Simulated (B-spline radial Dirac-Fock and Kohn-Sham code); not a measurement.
Electron momentum distribution of Np²⁹⁺: Compton profiles

System: neptunium as Np²⁹⁺ in the configuration [Kr] 4d10 4f14 5s2 5p2.

The run's input, task.json:

```json
{"items": [{
  "Z": 93,
  "q": 29,
  "cfg": [[1, 0, 2], [2, 0, 2], [2, 1, 6], [3, 0, 2], [3, 1, 6], [3, 2, 10], [4, 0, 2], [4, 1, 6], [4, 2, 10], [4, 3, 14], [5, 0, 2], [5, 1, 2]],
  "A": 237,
  "rrms": 5.7436,
  "do": ["scatter"],
  "s": [0.0, 0.03, 0.04, 0.06, 0.07, 0.09, 0.12, 0.15, 0.19, 0.24, 0.31, 0.4, 0.51, 0.65, 0.84, 1.07, 1.37, 1.76, 2.25, 2.88, 3.69, 4.72, 6.04],
  "pz": [0, 0.1, 0.2, 0.3, 0.4, 0.5, 0.6, 0.8, 1.0, 1.2, 1.4, 1.6, 1.8, 2.0, 2.5, 3.0, 4.0, 5.0, 7.0, 10.0, 15.0, 20.0, 30.0, 40.0, 60.0, 100.0],
  "hv_scatter": [1000, 8047.8, 10000, 20000, 30000, 50000, 100000, 500000]
}]}
```

Command: `python xray_run.py task.json out`

These are calculated numbers from a radial finite-basis atomic code; the model is the impulse approximation on relativistic Hartree-Fock (Dirac-Fock) wave functions, averaged over the configuration. pz is in atomic units of momentum; subshell profiles are per electron, for a selection of subshells; open shells are spread over both j values by their weights.

```tsv
pz	J total	J 1s1/2	J 4p3/2	J 4d5/2	J 5p3/2
0	3.279	0.00730	0.0772	0.0583	0.140
0.3	3.269	0.00730	0.0772	0.0583	0.140
0.4	3.262	0.00730	0.0772	0.0583	0.140
0.5	3.252	0.00730	0.0772	0.0583	0.140
0.6	3.240	0.00730	0.0772	0.0583	0.140
0.8	3.210	0.00730	0.0772	0.0583	0.139
1	3.174	0.00730	0.0771	0.0583	0.138
1.2	3.131	0.00730	0.0770	0.0583	0.135
1.4	3.083	0.00730	0.0767	0.0583	0.131
1.6	3.030	0.00730	0.0764	0.0583	0.126
1.8	2.975	0.00730	0.0759	0.0582	0.120
2	2.919	0.00730	0.0753	0.0582	0.113
2.5	2.776	0.00729	0.0730	0.0580	0.0895
3	2.642	0.00729	0.0694	0.0575	0.0648
4	2.407	0.00727	0.0584	0.0552	0.0284
5	2.190	0.00725	0.0444	0.0504	0.0163
7	1.705	0.00721	0.0194	0.0344	0.0140
10	1.071	0.00711	0.00635	0.0121	0.00369
15	0.5425	0.00689	0.00504	0.00259	0.00167
20	0.3098	0.00659	0.00193	0.00236	0.000762
30	0.1252	0.00583	0.000397	0.000967	0.000121
40	0.06053	0.00497	0.000349	0.000256	0.000107
60	0.02002	0.00334	0.000108	1.97e-05	3.40e-05
100	0.004788	0.00135	8.04e-06	< 1e-6	2.52e-06
```

J(0) = 3.279. The 5s1/2 subshell gives the largest part, 12 %.

Mean momentum ⟨p⟩ by subshell (a.u.): 1s1/2 114, 2s1/2 40.4, 2p1/2 52.4, 2p3/2 41.9, 3s1/2 20.0, 3p1/2 23.8, 3p3/2 20.7, 3d3/2 24.8, 3d5/2 23.9, 4s1/2 10.8, 4p1/2 12.1, 4p3/2 10.9, 4d3/2 12.3, 4d5/2 11.9, 4f5/2 13.1, 4f7/2 12.9, 5s1/2 6.17, 5p1/2 6.71, 5p3/2 6.23.
